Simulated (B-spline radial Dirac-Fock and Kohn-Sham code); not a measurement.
**How the binding energies of Rn²⁸⁺ add up**

System: the Rn²⁸⁺ ion, [Kr] 4d10 4f12; nuclear rms radius 5.6915 fm (A = 222).

Input of the calculation (task.json; shells as n, l, electrons):

```json
{"items": [{
  "Z": 86,
  "q": 28,
  "cfg": [[1, 0, 2], [2, 0, 2], [2, 1, 6], [3, 0, 2], [3, 1, 6], [3, 2, 10], [4, 0, 2], [4, 1, 6], [4, 2, 10], [4, 3, 12]],
  "A": 222,
  "rrms": 5.6915,
  "do": ["binding"]
}]}
```

Command: `python xray_run.py task.json out`

Method: ΔSCF Dirac-Fock with Breit, self-energy and vacuum polarisation, finite nucleus, configuration average. Computed with a B-spline atomic structure program. Correlation energy is missing from these numbers. Energies are counted from the vacuum level.

All terms are in eV, carry their sign (relaxation lowers the binding energy) and add up to the binding energy; ⟨r⟩ is the mean radius of the orbital in the initial state.

```
subshell  −ε (Koopmans)  relaxation    Breit  self-energy  vacuum polarisation  binding energy  ⟨r⟩ (bohr)
       K        99923.3      -82.18  -379.61      -261.21                59.35         99259.6       0.015
      L1        19029.6      -43.55   -45.76       -40.92                 8.86         18908.2       0.062
      L2        18312.0      -48.71   -75.58        -2.39                 0.79         18186.1       0.051
      L3        15555.5      -43.98   -42.53        -3.64                -0.27         15465.1       0.060
      M1         5351.6      -19.25    -9.12        -9.64                 2.06          5315.6       0.162
      M2         5028.5      -20.53   -15.26        -0.83                 0.21          4992.0       0.153
      M3         4395.5      -18.14    -8.11        -0.98                -0.07          4368.2       0.170
      M4         3878.1      -21.22    -6.94         0.58                -0.08          3850.4       0.147
      M5         3746.5      -20.39    -4.66         0.24                -0.08          3721.7       0.152
      N1         1898.2       -4.24    -2.35        -2.60                 0.56          1889.5       0.352
      N2         1754.3       -4.35    -3.83        -0.22                 0.06          1746.0       0.351
      N3         1587.2       -3.46    -1.92        -0.26                -0.02          1581.5       0.382
      N4         1353.7       -3.68    -1.44         0.13                -0.02          1348.7       0.379
      N5         1321.6       -3.39    -0.88         0.05                -0.02          1317.3       0.388
    N6,7         1017.0       -3.86    -0.16         0.09                -0.01          1013.1       0.379
```

For the deepest level, K (1s), the Breit terms make up -0.382 % of the binding energy, QED -0.203 % and orbital relaxation -0.083 %.

Spin-orbit splittings: 2p 2721.0 eV, 3p 623.8 eV, 3d 128.8 eV, 4p 164.5 eV, 4d 31.39 eV.

Going to the tabulated ground configuration of the next ion removes an electron from N6,7 (4f), computed at 1013.1 eV. NIST lists 980 ± 50 eV as the ionisation energy of this species (theoretical), -33.08 eV from the computed value, within the stated uncertainty.
